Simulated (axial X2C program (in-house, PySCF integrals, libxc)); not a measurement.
Spectroscopic constants of McH

All values were computed with an axial X2C code built on PySCF integrals. Spin-free means the one-electron spin-free X2C Hamiltonian; two-component (2c) means X2C with spin–orbit coupling and atomic mean-field two-electron Coulomb and Gaunt terms, so the difference of the two also holds small scalar two-electron terms. Basis: Mc dyall-cv3z [14s16p11d8f1g], H dyall-v3z [6s2p1d] (cores contracted in-house); Gaussian nuclei, density fitting, unrestricted open shells. Masses: Mc 290 u (mass number), H 1.008 u.

The run was started with this input:
```json
{
 "zs": [
  115,
  1
 ],
 "q": 0,
 "bas": [
  "dyall-cv3z",
  "dyall-v3z"
 ],
 "levels": [
  "PBE0",
  "HF",
  "r2SCAN"
 ],
 "cc": true,
 "r0": 1.94,
 "thr": -1.0,
 "nmax": 90,
 "npts": 10,
 "nst": 2,
 "ntry": 6
}
```
```bash
python so2c.py task.json out
```

Keys: zs atomic numbers; q charge; bas basis sets; levels methods; cc coupled cluster on or off; r0 starting distance in Å; thr threshold in hartree for freezing inner shells (an s shell follows its p shell); nmax most natural virtual spinors; npts points on the curve; nst determinants followed; ntry starts of the search. HF also brings MP2.

State, spin-free: M_S = 1, Λ = 0 (beyond evenly filled blocks: π+α, π-α); electrons by block: σα: 19, σβ: 19, π+α: 12, π+β: 11, π-α: 12, π-β: 11, δ+α: 6, δ+β: 6, δ-α: 6, δ-β: 6, φ+α: 2, φ+β: 2, φ-α: 2, φ-β: 2. Fragments: Mc + H.

State, 2c: Ω = 0 (closed shell); electrons by block: 1/2: 31, -1/2: 31, 3/2: 17, -3/2: 17, 5/2: 8, -5/2: 8, 7/2: 2, -7/2: 2. Fragments: Mc + H.

```json
{"Hamiltonian": "spin-free", "level": "PBE0", "Re (Å)": "1.897", "ωe (cm⁻¹)": "1677.5", "ωexe (cm⁻¹)": "23.2", "Be (cm⁻¹)": "4.664", "De (eV)": "2.20", "μ (D)": "-1.49"}
{"Hamiltonian": "spin-free", "level": "HF", "Re (Å)": "1.903", "ωe (cm⁻¹)": "1632.2", "ωexe (cm⁻¹)": "46", "Be (cm⁻¹)": "4.633", "De (eV)": "1.06", "μ (D)": "-1.71"}
{"Hamiltonian": "spin-free", "level": "CCSD", "Re (Å)": "1.915", "ωe (cm⁻¹)": "1644.6", "ωexe (cm⁻¹)": "20.1", "Be (cm⁻¹)": "4.575", "De (eV)": "2.07", "μ (D)": "n/a"}
{"Hamiltonian": "spin-free", "level": "CCSD(T)", "Re (Å)": "1.917", "ωe (cm⁻¹)": "1636.5", "ωexe (cm⁻¹)": "20.2", "Be (cm⁻¹)": "4.565", "De (eV)": "2.09", "μ (D)": "n/a"}
{"Hamiltonian": "spin-free", "level": "r2SCAN", "Re (Å)": "1.905", "ωe (cm⁻¹)": "1652.5", "ωexe (cm⁻¹)": "24.2", "Be (cm⁻¹)": "4.623", "De (eV)": "2.19", "μ (D)": "-1.49"}
{"Hamiltonian": "2c", "level": "PBE0", "Re (Å)": "2.072", "ωe (cm⁻¹)": "1208.0", "ωexe (cm⁻¹)": "17.4", "Be (cm⁻¹)": "3.91", "De (eV)": "1.79", "μ (D)": "-3.38"}
{"Hamiltonian": "2c", "level": "r2SCAN", "Re (Å)": "2.082", "ωe (cm⁻¹)": "1194.5", "ωexe (cm⁻¹)": "18", "Be (cm⁻¹)": "3.871", "De (eV)": "1.86", "μ (D)": "-3.38"}
```

Correlated methods: 6 electrons correlated (number of frozen shells: Mc 6 s, 5 p, 4 d, 2 f; H none), 180 virtual spin orbitals or spinors in MP2, 77 natural virtuals in coupled cluster.

Dipoles are positive if H is the positive end.

The state is one determinant whose occupation by symmetry is held fixed; it was picked as the lowest of a PBE0 search that is not exhaustive. Closed shells are restricted here (equal orbitals for both partners); the stretched side of such a curve lies too high. Dissociation energies refer to the lowest single-determinant-based atoms at the same level and basis. Coupled cluster ran in a truncated set of natural virtual spinors; the MP2 energy of the rest was added. (T) has no such correction and the atoms are truncated less, which lowers De at CCSD(T) by a hundredth of an eV or more. PBE0 can misorder states that lie within some tenths of an eV, so this need not be the ground state of the molecule. The nearest other spin-free determinant of the search, M_S = 0, Λ = 2, lies 0.77 eV up at the distance of the search. The functionals have no current-density term, which raises determinants with orbital currents, atoms included. The 2c closed shell (π1/2)² is the Ω = 0⁺ component of the spin-free π² triplet, mixed with the ¹Σ⁺ state; no single spin-free determinant represents it. The determinant is spin-polarised beyond a pure state at some levels (its spin-free form has ⟨S²⟩ too high), which makes Re and μ there less reliable. With the outer-core shells frozen, correlated bond lengths of heavy atoms tend to come out a few hundredths of an ångström too long.

No reliable constants came from CCSD (2c), CCSD(T) (2c), HF (2c), MP2 (2c), MP2 (spin-free): no minimum in range, unconverged points, a curve that is not smooth, a change of character along it, or the two Hamiltonians disagreeing along it.

Rough cost a point (2c) on 1 thread(s) of a shared host, integrals apart: PBE0 0.5 s, r2SCAN 0.5 s.

The whole task took 2.1 min on 1 thread of Intel(R) Xeon(R) Processor @ 2.30GHz, on a shared host.
